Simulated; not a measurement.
One change: `[AlH2][CH]1N[SiH2]1` becomes `FC1N[SiH2]1`.

PBE0-D4/def2-TZVP geometries, multiplicity 1.

```tsv
property	`[AlH2][CH]1N[SiH2]1`
HOMO–LUMO gap (PBE/def2-TZVPP) / eV	3.38
LUMO energy (PBE/def2-TZVPP) / eV	-1.89
HOMO–LUMO gap (PBE0/def2-TZVPP) / eV	5.29
LUMO energy (ωB97M-V/def2-TZVPP) / eV	0.47
size of the dipole moment (ωB97M-V/def2-TZVPP) / D	2.01
HOMO energy (ωB97M-V/def2-TZVPP) / eV	-8.57
```

Q: Give the same properties after the change, and the shifts. (Estimate.)

A: the program gave:
```csv
property,`FC1N[SiH2]1`,shift
HOMO–LUMO gap (PBE/def2-TZVPP) / eV,4.96,1.58
LUMO energy (PBE/def2-TZVPP) / eV,-1.29,0.60
HOMO–LUMO gap (PBE0/def2-TZVPP) / eV,7.09,1.80
LUMO energy (ωB97M-V/def2-TZVPP) / eV,1.26,0.79
size of the dipole moment (ωB97M-V/def2-TZVPP) / D,2.63,0.62
HOMO energy (ωB97M-V/def2-TZVPP) / eV,-9.79,-1.22
```

With PBE0 the HOMO falls by 1.14 eV and the LUMO rises by 0.66 eV, so the gap widens by about 1.80 eV. PBE moves the HOMO by -0.98 eV and ωB97M-V by -1.22 eV. The zero-point energy changes by -27.3 kJ/mol with -6 modes. Dipoles are sizes alone; their direction can turn.

Positive LUMOs are unbound, so they and the gaps depend on the basis.

Wall-clock times of runs on species here (8 to 10 atoms): PBE0-D4/def2-TZVPP single point (2 runs), 3.7 to 3.9 s each; PBE0-D4/def2-TZVP vibrational analysis (2 runs), 98 s to 2.9 min each. They ran on 2 threads of Arm Neoverse V1 or Arm Neoverse V2. The hosts were shared, and the program was a development build.
